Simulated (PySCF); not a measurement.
# Steps of a relaxation of [Pb(CN)3]+

[Pb(CN)3]+ (singlet). PySCF 2.14.0, RKS r2SCAN, Pb def2-SVP with ECP60, C def2-SVP, N def2-SVP; non-relativistic Hamiltonian with scalar-relativistic core potentials where named; density fitting; no spin-orbit coupling. Origin of the start: template. Columns: position (Å) and force (eV/Å). Energies are counted from the last step; some of the 18 steps are shown. Forces carry noise of the integration grid, about 0.01 to 0.03 eV/Å.

Run from Python with OMP_NUM_THREADS=2. Where DIIS fails, smearing, a level shift and second-order steps follow.
It took 85 s on 2 threads of Arm Neoverse V2 (shared host), from the converged density of the start.

```xyz
7
step 0  E = 1.043 eV
Pb   -0.2560    0.0000    0.0000     1.84    0.00    0.00
C    -0.2560    0.0000    2.1850    -1.16    0.00   -0.34
N    -0.2560    0.0000    3.3550     0.18    0.00    0.01
C    -0.2560    0.0000   -2.1850    -1.16    0.00    0.34
N    -0.2560    0.0000   -3.3550     0.18    0.00   -0.01
C     1.9290    0.0000    0.0000     0.14    0.00    0.00
N     3.0990    0.0000    0.0000    -0.02    0.00    0.00
```

```xyz
7
step 6  E = 0.082 eV
Pb    0.3351    0.0000    0.0000     0.25    0.00    0.00
C    -0.5854    0.0000    1.9107    -0.10    0.00    1.43
N    -0.7753    0.0000    3.0755     0.06    0.00   -1.30
C    -0.5854    0.0000   -1.9107    -0.10    0.00   -1.43
N    -0.7753    0.0000   -3.0755     0.06    0.00    1.30
C     2.4853    0.0000    0.0000    -0.70    0.00    0.00
N     3.6491    0.0000    0.0000     0.53    0.00    0.00
```

```xyz
7
step 11  E = 0.013 eV
Pb    0.4712    0.0000    0.0000     0.22    0.00    0.00
C    -0.5337    0.0000    1.8809     0.37    0.00   -0.82
N    -1.0322    0.0000    2.9292    -0.39    0.00    0.78
C    -0.5337    0.0000   -1.8809     0.37    0.00    0.82
N    -1.0322    0.0000   -2.9292    -0.39    0.00   -0.78
C     2.6188    0.0000    0.0000     0.21    0.00    0.00
N     3.7903    0.0000    0.0000    -0.39    0.00    0.00
```

Q: Where does the relaxation end?

A: It converges at step 17 in D3h:
```xyz
7
step 17  E = 0
Pb    0.5401    0.0000    0.0000
C    -0.5308    0.0000    1.8438
N    -1.1213    0.0000    2.8517
C    -0.5308    0.0000   -1.8438
N    -1.1213    0.0000   -2.8517
C     2.6722    0.0000    0.0000
N     3.8403    0.0000    0.0000
```

Q: How did the contacts change?

A: 
| contact | start (Å) | end (Å) |
| --- | --- | --- |
| Pb1–C2 (CN) | 2.185 | 2.132 |
| Pb1–C4 (CN) | 2.185 | 2.132 |
| Pb1–C6 (CN) | 2.185 | 2.132 |


No frequency check is given that shows the relaxed geometry to be a minimum.
